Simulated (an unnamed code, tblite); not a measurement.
Removing an electron: Cu(acnac)(C2H2) (C7H10CuNO). Charge 0, multiplicity 1. Geometry: PBE-D4/def2-SVP. The unnamed code, gas phase; energy differences of separate SCF runs; the oxidised species was run as a doublet alone.

```csv
atom,x (Å),y (Å),z (Å)
Cu1,-1.036,1.430,-0.537
O2,-1.601,-0.240,0.275
C3,-0.766,-1.156,0.613
C4,-1.378,-2.392,1.253
C5,0.635,-1.112,0.455
C6,1.387,-0.049,-0.114
C7,2.885,-0.244,-0.228
N8,0.847,1.076,-0.568
H9,-1.044,-3.319,0.743
H10,-1.069,-2.476,2.316
H11,-2.480,-2.325,1.207
H12,1.201,-1.989,0.800
H13,3.303,-0.694,0.695
H14,3.409,0.714,-0.418
H15,3.121,-0.937,-1.063
H16,1.546,1.725,-0.942
C17,-2.627,2.522,-0.864
C18,-1.603,3.155,-1.261
H19,-3.680,2.323,-0.661
H20,-1.051,3.988,-1.700
```

The xTB rows come from tblite.

(1) Estimate orbital energies and vertical ionisation energies at: GFN1-xTB; GFN2-xTB; PBE-D4/def2-TZVP; PBE0-D4/def2-TZVP.

Answers

(1) 
```csv
level,−HOMO (eV),vertical IE (eV),−LUMO (eV),HOMO–LUMO gap (eV),remarks
GFN1-xTB,10.37,12.83,7.41,2.96,–
GFN2-xTB,9.25,12.10,6.62,2.63,–
PBE-D4/def2-TZVP,4.75,7.31,1.49,3.26,restricted SCF unstable in HF (singlet)
PBE0-D4/def2-TZVP,5.76,7.40,0.53,5.23,restricted SCF unstable in HF (singlet)
```

Relaxing the oxidised species (PBE-D4/def2-SVP) changes its energy by -0.10 eV at PBE-D4/def2-TZVP, so the adiabatic ionisation energy to this nearest minimum is 7.21 eV. At PBE0-D4/def2-TZVP it is 7.20 eV.  Run but left out: B2PLYP/def2-TZVP (singlet: restricted singlet, unstable in another Hartree–Fock run and untested here).  Raw xTB energy differences between charge states are shifted by several eV; the methods need an empirical correction for them.

Wall times with 20 atoms in the input: PBE-D4/def2-TZVP single point in the unnamed code (3 runs), 8 to 19 s each on 4 threads; PBE0-D4/def2-TZVP single point in the unnamed code (2 runs), 25 to 64 s each on 4 threads. They ran on Arm Neoverse V1. Each time covers all that its run computed. The hosts were shared with other jobs. The unnamed code was a development build.
